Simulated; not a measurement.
Nudged elastic band run: H₁₁C₂₀Cl

The input (input.yaml):

```yaml
crystal:
  lattice:
    - [5.048742, 0.0, 0.0]
    - [0.0, 5.048742, 0.0]
    - [0.0, 0.0, 16.135561]
  atoms:
    - { symbol: H, position: [0.4277868, 0.0, 0.0619749] }
    - { symbol: H, position: [0.0722132, 0.0, 0.0619749] }
    - { symbol: H, position: [0.9277868, 0.0, 0.0619749] }
    - { symbol: H, position: [0.5722132, 0.0, 0.0619749] }
    - { symbol: H, position: [0.4277868, 0.5, 0.0619749] }
    - { symbol: H, position: [0.0722132, 0.5, 0.0619749] }
    - { symbol: H, position: [0.9277868, 0.5, 0.0619749] }
    - { symbol: H, position: [0.5722132, 0.5, 0.0619749] }
    - { symbol: C, position: [0.25, 0.0, 0.1013104] }
    - { symbol: C, position: [0.75, 0.0, 0.1013104] }
    - { symbol: C, position: [0.25, 0.5, 0.1013104] }
    - { symbol: C, position: [0.75, 0.5, 0.1013104] }
    - { symbol: C, position: [0.25, 0.25, 0.156623] }
    - { symbol: C, position: [0.75, 0.25, 0.156623] }
    - { symbol: C, position: [0.25, 0.75, 0.156623] }
    - { symbol: C, position: [0.75, 0.75, 0.156623] }
    - { symbol: C, position: [0.00051137, 0.25054064, 0.20745893] }
    - { symbol: C, position: [0.49947785, 0.25054865, 0.20745285] }
    - { symbol: C, position: [8.425e-05, 0.7499298, 0.21588009] }
    - { symbol: C, position: [0.4999361, 0.74992403, 0.21587477] }
    - { symbol: C, position: [-0.0008964, 0.01643042, 0.26758883] }
    - { symbol: C, position: [0.50093192, 0.01643614, 0.26758477] }
    - { symbol: C, position: [-0.00010706, 0.48377009, 0.26739506] }
    - { symbol: C, position: [0.50013945, 0.48374424, 0.26738448] }
    - { symbol: C, position: [0.25002242, 0.09242425, 0.31693553] }
    - { symbol: C, position: [0.75001165, 0.09012383, 0.31736162] }
    - { symbol: C, position: [0.25003277, 0.41284585, 0.31694887] }
    - { symbol: C, position: [0.7500069, 0.41172604, 0.31752243] }
    - { symbol: H, position: [0.75003801, 0.00553132, 0.3800846] }
    - { symbol: H, position: [0.250046, 0.49163594, 0.38039785] }
    - { symbol: H, position: [0.74990803, 0.49580853, 0.38054025] }
    - { symbol: Cl, position: [0.25005152, -0.0275119, 0.42241629] }
basis:
  ecutwfc: 420.0
kpoints:
  mp_grid: { grid: [2, 2, 1] }
hamiltonian:
  xc: pbesol
  pseudopotentials: { kind: paw, paw: { folder: soft_1 } }
scf:
  occupations: { method: fermi_dirac, width: 0.02 }
  lower_state_search: "off"
neb:
  images: 5
  f_tol: 0.05
  initial_path: idpp
  max_iterations: 49
  optimiser: fire
  spring: { min: 2.0, max: 10.0 }
  constraints: [{ sites: [0, 1, 2, 3, 4, 5, 6, 7, 8, 9, 10, 11, 12, 13, 14, 15] }]
  final_atoms:
    - { symbol: H, position: [0.42778688, 0.0, 0.06197491] }
    - { symbol: H, position: [0.07221316, 0.0, 0.06197491] }
    - { symbol: H, position: [0.92778692, 0.0, 0.06197491] }
    - { symbol: H, position: [0.5722132, 0.0, 0.06197491] }
    - { symbol: H, position: [0.42778688, 0.50000004, 0.06197491] }
    - { symbol: H, position: [0.07221316, 0.50000004, 0.06197491] }
    - { symbol: H, position: [0.92778692, 0.50000004, 0.06197491] }
    - { symbol: H, position: [0.5722132, 0.50000004, 0.06197491] }
    - { symbol: C, position: [0.25000002, 0.0, 0.10131039] }
    - { symbol: C, position: [0.75000006, 0.0, 0.10131039] }
    - { symbol: C, position: [0.25000002, 0.50000004, 0.10131039] }
    - { symbol: C, position: [0.75000006, 0.50000004, 0.10131039] }
    - { symbol: C, position: [0.25000002, 0.25000002, 0.156623] }
    - { symbol: C, position: [0.75000006, 0.25000002, 0.156623] }
    - { symbol: C, position: [0.25000002, 0.75000006, 0.156623] }
    - { symbol: C, position: [0.75000006, 0.75000006, 0.156623] }
    - { symbol: C, position: [0.00053325, 0.25050923, 0.20746703] }
    - { symbol: C, position: [0.49938042, 0.25057912, 0.20746657] }
    - { symbol: C, position: [0.00019115, 0.74982995, 0.21586953] }
    - { symbol: C, position: [0.49979088, 0.74987098, 0.21587562] }
    - { symbol: C, position: [-0.00091382, 0.01617739, 0.26760918] }
    - { symbol: C, position: [0.50091409, 0.01623645, 0.26760493] }
    - { symbol: C, position: [-0.00016464, 0.48369588, 0.26734964] }
    - { symbol: C, position: [0.50014833, 0.48374193, 0.26734449] }
    - { symbol: C, position: [0.25002678, 0.0920827, 0.31686262] }
    - { symbol: C, position: [0.75000386, 0.08993116, 0.31734658] }
    - { symbol: C, position: [0.25002969, 0.41245387, 0.316888] }
    - { symbol: C, position: [0.75001213, 0.41156715, 0.31749176] }
    - { symbol: H, position: [0.75018448, 0.00581277, 0.38015487] }
    - { symbol: H, position: [0.25016896, 0.49122025, 0.38030959] }
    - { symbol: H, position: [0.75004936, 0.49516319, 0.38058187] }
    - { symbol: Cl, position: [1.2500629, -0.02775745, 0.4223613] }
  order_check: true
```

Launched with:

```bash
$ dft run input.yaml --threads 1 --pin off --max-ram 3072MiB --backend cpu --events-out ev --progress --plain --runs-dir out
```

Output, in part (warnings, iteration lines):

```
NEB end point (image 0): max|allowed force component| = 2.797e-2 eV/Å (the criterion of neb.relax_end_points is 1.000e-2)
NEB end point (image 6): max|allowed force component| = 2.936e-2 eV/Å (the criterion of neb.relax_end_points is 1.000e-2)
NEB iter   1: max|band force component| = 3.235e0 eV/Å  barrier→ = 3.5337 eV  barrier← = 3.5336 eV  Δτ_max = 0.0481 Å  (101 SCF iters)
NEB iter   2: max|band force component| = 2.452e0 eV/Å  barrier→ = 3.3381 eV  barrier← = 3.3380 eV  Δτ_max = 0.0847 Å  (49 SCF iters)
NEB iter   3: max|band force component| = 1.230e0 eV/Å  barrier→ = 3.1564 eV  barrier← = 3.1564 eV  Δτ_max = 0.0948 Å  (51 SCF iters)
NEB iter   4: max|band force component| = 1.064e0 eV/Å  barrier→ = 3.0886 eV  barrier← = 3.0886 eV  Δτ_max = 0.0039 Å  (54 SCF iters)
NEB iter   5: max|band force component| = 9.744e-1 eV/Å  barrier→ = 3.0771 eV  barrier← = 3.0770 eV  Δτ_max = 0.0075 Å  (30 SCF iters)
NEB iter   6: max|band force component| = 8.038e-1 eV/Å  barrier→ = 3.0596 eV  barrier← = 3.0595 eV  Δτ_max = 0.0105 Å  (33 SCF iters)
NEB iter   7: max|band force component| = 5.655e-1 eV/Å  barrier→ = 3.0439 eV  barrier← = 3.0438 eV  Δτ_max = 0.0129 Å  (38 SCF iters)
NEB iter   8: max|band force component| = 3.345e-1 eV/Å  barrier→ = 3.0348 eV  barrier← = 3.0347 eV  CI = image 3  Δτ_max = 0.0013 Å  (38 SCF iters)
[... lines left out ...]
Error: NEB band did not converge after 49 iterations: max|band force component| = 1.04e-1 eV/Å (threshold 5.0e-2); raise `neb.max_iterations` in a new run, which can start from the last band evaluated (`neb.initial_path`, with `crystal.atoms` and `neb.final_atoms` set to its first and last images), …
```

The run ended unconverged. The band didn't meet its force threshold, so its energies are provisional: the largest band force was still 0.10 eV/Å, and over the last iterations the top stayed at 2.93 eV. Limits of this set-up: coarse k mesh, thin slab, slab without dipole correction, PAW files made for another functional.

Final band:

```csv
image,path coordinate (Å),energy (eV)
0,0.00,0.00
1,1.16,1.94
2,2.04,2.75
3,2.89,2.93
4,3.73,2.75
5,4.62,1.94
6,5.78,0.00
```

Run time: 23 min on 1 thread of Arm Neoverse V2, on a shared host, peak memory 0.86 GiB.
